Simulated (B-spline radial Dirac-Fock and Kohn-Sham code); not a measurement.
**Atomic SCF run for Hs⁷⁺**

ΔSCF core binding energies without Breit or QED terms, calculated with a radial finite-basis atomic code. Keys: rel is the Hamiltonian (dirac, or spin-free x2c and nr, where L3 and M5 stand for the whole 2p and 3d shells), method is hf or an exchange,correlation pair (spin-unpolarised, also for the hole states), nuc the nuclear model, radius_factor scales its radius, rmax is the box in bohr, h the logarithmic mesh step, order the B-spline order, points the quadrature points per cell, c_factor scales the speed of light, and damp, ndamp, maxit and tol steer the iteration. The run stops when the commutator error falls below 10·tol·max(1, Z/10), or the numerical noise floor, and the energy has settled to about 1e-8 Ha; the virial ratio is −V/T.

Input (task.json):

```json
{"items": [{"Z": 108, "q": 7, "cfg": [[1, 0, 2], [2, 0, 2], [2, 1, 6], [3, 0, 2], [3, 1, 6], [3, 2, 10], [4, 0, 2], [4, 1, 6], [4, 2, 10], [4, 3, 14], [5, 0, 2], [5, 1, 6], [5, 2, 10], [5, 3, 14], [6, 0, 2], [6, 1, 6], [6, 2, 1]], "A": 269, "rrms": 5.9666, "do": "settings", "holes": ["K", "L3", "M5"],
  "settings": [{"rel": "dirac", "method": "hf", "nuc": "fermi", "radius_factor": 1.0, "rmax": 45.0, "h": 0.3, "order": 5, "points": 10, "c_factor": 1.0, "maxit": 60, "damp": 0.5, "ndamp": 3, "tol": 1e-08}]}]}
```

Command: `python xray2_run.py task.json out`

Ground-state iterations:

```
iter   energy (Ha)        error
   1   -42796.88850740  7.39e+00
   2   -42819.15458278  9.17e-01
   3   -42827.01273302  2.25e-01
   4   -42827.42144818  8.48e-02
   5   -42827.46409005  2.01e-02
   6   -42827.46776105  7.17e-03
   7   -42827.46822025  9.69e-04
   8   -42827.46823356  1.77e-04
   9   -42827.46823389  5.14e-06
  10   -42827.46823389  3.95e-07
```

The ground state converged in 10 iterations, with total energy -42827.46823 Ha, virial ratio 1.72908 and highest orbital energy -88.28 eV. ΔSCF binding energies: K (1s) 174449.5 eV, L3 (2p3/2) 25190.3 eV, M5 (3d5/2) 5692.0 eV.
